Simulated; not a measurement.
All-electron atom: Rf+ in [Hg] 5f14 6p4 6d1 7s2 7p2 (not the ground configuration).

Calculated with a radial shooting solver on a logarithmic mesh with Libxc functionals: scalar-relativistic Kohn-Sham, AM05, spin-polarised, spherical densities, finite nucleus; open shells are filled with parallel spins first (spin-orbit coupling, left out, can overturn this in heavy ions); Fermi nuclear charge, rms radius 5.95 fm (estimated from 0.836 A^(1/3) + 0.57 fm).

Energy parts (hartree):
part                       energy
total                 -38440.7425
kinetic                48062.4964
electron-nucleus      -99880.6345
Hartree                13952.3096
exchange-correlation    -574.9140

Orbitals (lengths in bohr, moments of r in powers of bohr; r(90%) holds 90 % of the orbital's charge):
orbital  occ.  eigenvalue (hartree)  r(90%)
1s up       1             -5790.286  0.0212
1s down     1             -5790.280  0.0212
2s up       1             -1138.554  0.0742
2s down     1             -1138.550  0.0742
2p up       3             -897.6882  0.0752
2p down     3             -897.6833  0.0752
3s up       1             -298.9212   0.180
3s down     1             -298.9182   0.180
3p up       3             -233.8324   0.194
3p down     3             -233.8292   0.194
3d up       5             -187.8071   0.184
3d down     5             -187.8038   0.184
4s up       1             -81.99472   0.374
4s down     1             -81.98988   0.374
4p up       3             -60.84995   0.415
4p down     3             -60.84479   0.415
4d up       5             -43.31726   0.438
4d down     5             -43.31171   0.437
4f up       7             -26.03738   0.436
4f down     7             -26.03219   0.436
5s up       1             -20.02791   0.739
5s down     1             -20.01811   0.739
5p up       3             -13.14152   0.851
5p down     3             -13.13228   0.851
5d up       5              -7.01216   0.998
5d down     5              -6.99907   0.996
5f up       7              -1.42703    1.44
5f down     7              -1.39178    1.42
6s up       1              -3.62687    1.60
6s down     1              -3.56356    1.59
6p up       3              -1.96591    2.02
6p down     1              -1.88233    2.01
6d up       1              -0.63386    3.09
6d down     0              -0.55052    3.14
7s up       1              -0.65219    3.88
7s down     1              -0.58365    3.93
7p up       2              -0.35024    5.19
7p down     0              -0.29277    5.52

The highest occupied level is 7p up at -9.530 eV. The configuration is held as typed, so some empty levels lie below it. Spin moment in Bohr magnetons: 5. The density falls to 0.001 e/bohr^3 at r = 5.05 bohr.

Run time: the calculation behind this needed 0.38 s of wall time on one thread (processor not recorded).
